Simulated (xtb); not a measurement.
C2H4O2, charge +1, doublet, at a GFN2-xTB geometry (a state made from the parent by changing its charge; the spin is typed, not shown lowest). Base run: GFN2-xTB in xtb 6.7.1.

Here is a job for xtb.
```
$ xtb mol.xyz --gfn 2 --chrg 1 --uhf 1 --json

# file mol.xyz
8

C     -1.32042707    -0.34233683     0.10969151
C      0.16773184     0.07655207    -0.03935270
O      1.01383999    -0.61812188     0.59301465
O      0.22080451     1.02845262    -0.76494638
H     -2.00780565     0.29290902    -0.45854172
H     -1.37266535    -1.36484274    -0.28366076
H     -1.54266230    -0.24051275     1.17890456
H      1.96214867    -0.37549092     0.51671879
```

The base run was repeated with changes; each row names its change, and settings that it needs were set with it.

| change | ΔE vs base (mEh) | G_solv (kcal/mol) | SCF cycles |
|---|---|---|---|
| base | 0.000 | - | 11 |
| file = coord | 0.000 | - | 11 |
| alpb = chcl3 | -86.746 | -54.94 | 10 |
| alpb = ether | -91.562 | -58.79 | 10 |
| etemp = 10000 | -41.292 | - | 11 |
| etemp = 5000 | -8.191 | - | 11 |

ALPB and GBSA are two models with their own fitted parameters for each solvent, which aren't always the measured dielectric constant.
